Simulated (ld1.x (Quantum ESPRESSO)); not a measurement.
## Transferability test, TM potential for iron (Fe)

ld1.x (Quantum ESPRESSO) 7.5 input, shortened:

```
&input
   title='Fe', zed=26., rel=1, dft='PBE', iswitch=3,
   config='[Ar] 3d6 4s2 4p0 4f-2'
 /
 &inputp
   pseudotype=2, tm=.true., lloc=2,
   nlcc=.true., new_core_ps=.true.
 /
4
3S  1  0   2.00   0.00  0.95  0.95  0.0
3P  2  1   6.00   0.00  1.35  1.35  0.0
4F  4  3  -2.00   0.20  1.80  1.80  0.0
3D  3  2   6.00   0.00  1.70  1.70  0.0
 &test
   configts(1)='3s2 3p6 3d6 4s2 4p0'
 /
```

Occupied shells without a wave of their own: 4s. They enter only through the test configuration that unscreens the potential, and ld1.x also counts them in the model core charge.

Energies are relative to the spin-unpolarised reference configuration 3s2 3p6 3d6 4s2 4p0; without spin polarisation the order of configurations can differ from experiment.

ld1.x takes every shell without a wave as core, so the model core holds the 4s electrons as well and exchange and correlation see them twice. This cancels in the reference configuration, but the file is broken for other ones, and its errors say nothing about a proper core correction.

```json
{"valence configuration": "3s2 3p6 3d6 4s1 4p0", "charge": "+1", "ΔE all-electron (eV)": "8.729", "error AE − PS (meV)": "+223"}
{"valence configuration": "3s2 3p6 3d6 4s0 4p0", "charge": "+2", "ΔE all-electron (eV)": "24.932", "error AE − PS (meV)": "+217"}
{"valence configuration": "3s2 3p6 3d5 4s0 4p0", "charge": "+3", "ΔE all-electron (eV)": "59.155", "error AE − PS (meV)": "+18"}
{"valence configuration": "3s2 3p6 3d7 4s0 4p0", "charge": "+1", "ΔE all-electron (eV)": "6.636", "error AE − PS (meV)": "+361"}
{"valence configuration": "3s2 3p6 3d4 4s0 4p0", "charge": "+4", "ΔE all-electron (eV)": "112.245", "error AE − PS (meV)": "+13"}
{"valence configuration": "3s2 3p6 3d6 4s1.5 4p0", "charge": "+0.5", "ΔE all-electron (eV)": "3.484", "error AE − PS (meV)": "+131"}
{"valence configuration": "3s1 3p6 3d6 4s2 4p0", "charge": "+1", "ΔE all-electron (eV)": "101.878", "error AE − PS (meV)": "-127"}
```

Levels in the configuration 3s2 3p6 3d5 4s0 4p0:

```json
{"level": "3s", "all-electron (eV)": "-131.169", "pseudo (eV)": "-131.580"}
{"level": "3p", "all-electron (eV)": "-96.961", "pseudo (eV)": "-97.350"}
{"level": "3d", "all-electron (eV)": "-43.215", "pseudo (eV)": "-43.378"}
```

The potential misses its own reference levels by up to 0.3 eV.

The calculation behind this needed 1.2 s of wall time on one thread (processor not recorded).
